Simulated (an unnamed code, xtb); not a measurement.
One start, two levels: Si6, start arrangement: zigzag chain.

```xyz
6

Si    -1.4193    -3.4649    -2.8665
Si    -0.8970    -1.4451    -2.3017
Si    -0.2611    -1.0099    -0.2824
Si     0.2611     1.0099     0.2824
Si     0.8970     1.4451     2.3017
Si     1.4193     3.4649     2.8665
```
Charge 0, spin multiplicity 1.

With GFN2-xTB (xtb 6.7.1) the first stationary point (very flat minimum (lowest mode 7 cm⁻¹; its symmetry is not resolved)) lies 29.4 kcal/mol below the start; the network of the start is kept, and the end is a bent chain Si–Si–Si–Si–Si–Si; point group C2h.

Task: What does PBE0-D3(BJ)/def2-TZVP, restricted as run in the unnamed code give from the same start?

Result: A different structure: the first stationary point (first-order saddle, 53i cm⁻¹; C2h, probably held by the symmetry of the start) lies 109.6 kcal/mol below the start and is already rearranged, to a planar strip of four edge-sharing triangles; following the imaginary mode down by a further 0.46 kcal/mol only puckers the strip, giving a local minimum with the same 9 bonds (2 Si with 2 neighbours, 2 Si with 3 neighbours, 2 Si with 4 neighbours); point group C2.
Bond lengths (Å): Si1–Si2 2.328, Si1–Si3 2.216, Si2–Si3 2.427, Si2–Si4 2.386, Si3–Si4 2.373, Si3–Si5 2.386, Si4–Si5 2.427, Si4–Si6 2.216, Si5–Si6 2.328; angles (°): Si2–Si1–Si3 64.5, Si1–Si2–Si3 55.5, Si1–Si2–Si4 113.4, Si3–Si2–Si4 59.1, Si1–Si3–Si2 60.0, Si1–Si3–Si4 118.3, Si1–Si3–Si5 171.7, Si2–Si3–Si4 59.6, Si2–Si3–Si5 117.1, Si4–Si3–Si5 61.3, Si2–Si4–Si3 61.3, Si2–Si4–Si5 117.1, Si2–Si4–Si6 171.7, Si3–Si4–Si5 59.6 (the first ones only). The multiplicity was held at 1; other spin states were not compared, and one may lie lower. Bonds are judged by distance (1.2 times the sum of covalent radii, 1.32 for bridging hydrogen, 1.5 where pieces are held stiffly; atoms across a flat four-ring of two O, N, S or halogen bridges, and doubly bridged s-block atoms, are not joined).
